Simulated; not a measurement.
The numbers below are computed, except where a source is named.
All-electron atom: U3+ in [Rn] 5f2 6f1 (not the ground configuration). Level of theory: scalar-relativistic Kohn-Sham, TASK exchange with Perdew-Wang LDA correlation, spin-polarised, spherical densities, finite nucleus; open shells are filled with parallel spins first (spin-orbit coupling, left out, can overturn this in heavy ions); meta-GGA in the generalised Kohn-Sham scheme; Fermi nuclear charge, rms radius 5.8571 fm (a radial shooting solver on a logarithmic mesh with Libxc functionals).

Normalised radial functions P(r) = r R(r), r in bohr:

```
   r/bohr * 6p down, o 6f up (the largest magnitude, 0.812, reaches the edge; | marks zero, & curves that meet)
 0.003295                             o*
 0.005369                             o*
 0.008746                             o *
  0.01436                             o   *
   0.0234                             o     *
  0.03811                             o    *
  0.06209                            *o
    0.102                     *       |o
   0.1661                            *| o
   0.2706                             |  o       *
   0.4443                      *      o
   0.7238                *       o    |
    1.179                         o   |                    *
    1.921                             | o                        *
    3.154                             |      *   o
    5.139                             *                o
    8.371                             *     o
    13.75                             &
```

6p down: eigenvalue -52.827 eV, 4 radial nodes at r = 0.0595, 0.169, 0.389, 0.884 bohr, <r> = 1.73 bohr, 90 % of the charge inside 2.46 bohr. 6f up: eigenvalue -10.064 eV, 2 radial nodes at r = 0.431, 1.70 bohr, <r> = 5.20 bohr, 90 % of the charge inside 7.29 bohr.

Run time: the run behind this needed 0.33 s of wall time on one thread (processor not recorded).
